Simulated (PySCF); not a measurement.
Isomers of C8H11F3.

All values: PBE0/pcSseg-1 (PySCF) at GFN2-xTB geometries, gas phase, one conformer each.

**Question.** Rank by LUMO energy, lowest first.
A. `[CH2:1]=[CH:2][C:3]([F:4])([F:5])[CH2:6]/[CH:7]=[C:8](/[CH3:9])[CH2:10][F:11]` with C1–C2–C3–F4 135°, C2–C3–C6–C7 59°, C3–C6–C7–C8 -114°, C7–C8–C10–F11 55°
B. `[CH2:1]=[C:2]1[CH2:3][C@@H:4]([C:5]([F:6])([F:7])[F:8])[C@@H:9]1[CH2:10][CH3:11]` with C4–C9–C10–C11 74°
C. `[CH3:1][CH2:2][C@:3]12[CH2:4][C@:5]([C:6]([F:7])([F:8])[F:9])([CH2:10]1)[CH2:11]2` with C1–C2–C3–C4 61°
D. `[CH2:1]=[C:2]([C:3]([F:4])=[C:5]([F:6])[F:7])[C:8]([CH3:9])([CH3:10])[CH3:11]` with C1–C2–C3–F4 -136°

**Answer.** D (-0.73 eV), A (-0.22 eV), B (-0.04 eV), C (1.26 eV).

**Question.** Rank by the highest Hirshfeld charge on any atom, highest value first.
A. `[CH2:1]=[CH:2][C:3]([F:4])([F:5])[CH2:6]/[CH:7]=[C:8](/[CH3:9])[CH2:10][F:11]` with C1–C2–C3–F4 135°, C2–C3–C6–C7 59°, C3–C6–C7–C8 -114°, C7–C8–C10–F11 55°
B. `[CH3:1][CH2:2][C@:3]12[CH2:4][C@:5]([C:6]([F:7])([F:8])[F:9])([CH2:10]1)[CH2:11]2` with C1–C2–C3–C4 61°
C. `[F:1][CH:2]([F:3])[C@@H:4]1[CH:5]=[CH:6][C@H:7]([F:8])[CH2:9][CH2:10][CH2:11]1` with F1–C2–C4–C5 68°, C2–C4–C5–C6 176°, C5–C6–C7–F8 -176°, C6–C7–C9–C10 -79°, C7–C9–C10–C11 67°

**Answer.** B (+0.255 e), A (+0.188 e), C (+0.151 e).

All values together:

```
                          SMILES  μ (D)  HOMO (eV)  LUMO (eV)  lowest IAO charge (e)  highest IAO charge (e)  lowest Hirshfeld charge (e)  highest Hirshfeld charge (e)
   CC[C@]12C[C@](C(F)(F)F)(C1)C2   3.12      -8.88       1.26             -0.417 (C)              +0.798 (C)                   -0.116 (C)                    +0.255 (C)
         C=C(C(F)=C(F)F)C(C)(C)C   1.98      -6.95      -0.73             -0.419 (C)              +0.504 (C)                   -0.125 (C)                    +0.148 (C)
     FC(F)[C@@H]1C=C[C@H](F)CCC1   0.63      -7.57      -0.20             -0.333 (F)              +0.450 (C)                   -0.119 (F)                    +0.151 (C)
           C=CC(F)(F)C/C=C(/C)CF   3.61      -7.37      -0.22             -0.422 (C)              +0.571 (C)                   -0.116 (C)                    +0.188 (C)
FC(F)(F)C[C@H]1[C@@H]2CC[C@H]1C2   2.49      -8.62       1.36             -0.307 (C)              +0.810 (C)                   -0.104 (F)                    +0.262 (C)
  C=C1C[C@@H](C(F)(F)F)[C@@H]1CC   2.31      -7.44      -0.04             -0.420 (C)              +0.804 (C)                   -0.119 (C)                    +0.259 (C)
```

Conformers: `[CH3:1][CH2:2][C@:3]12[CH2:4][C@:5]([C:6]([F:7])([F:8])[F:9])([CH2:10]1)[CH2:11]2` with C1–C2–C3–C4 61°; `[CH2:1]=[C:2]([C:3]([F:4])=[C:5]([F:6])[F:7])[C:8]([CH3:9])([CH3:10])[CH3:11]` with C1–C2–C3–F4 -136°; `[F:1][CH:2]([F:3])[C@@H:4]1[CH:5]=[CH:6][C@H:7]([F:8])[CH2:9][CH2:10][CH2:11]1` with F1–C2–C4–C5 68°, C2–C4–C5–C6 176°, C5–C6–C7–F8 -176°, C6–C7–C9–C10 -79°, C7–C9–C10–C11 67°; `[CH2:1]=[CH:2][C:3]([F:4])([F:5])[CH2:6]/[CH:7]=[C:8](/[CH3:9])[CH2:10][F:11]` with C1–C2–C3–F4 135°, C2–C3–C6–C7 59°, C3–C6–C7–C8 -114°, C7–C8–C10–F11 55°; `[F:1][C:2]([F:3])([F:4])[CH2:5][C@H:6]1[C@@H:7]2[CH2:8][CH2:9][C@H:10]1[CH2:11]2` with C2–C5–C6–C7 82°; `[CH2:1]=[C:2]1[CH2:3][C@@H:4]([C:5]([F:6])([F:7])[F:8])[C@@H:9]1[CH2:10][CH3:11]` with C4–C9–C10–C11 74°.

Timing: 6 timed runs behind this (PBE0/pcSseg-1 NMR shielding; inputs of 22 atoms) took 45 s to 2.8 min of wall time each (median 93 s), on one thread of Arm Neoverse N1 (where recorded). Some hosts were shared with other jobs, which can slow a run.
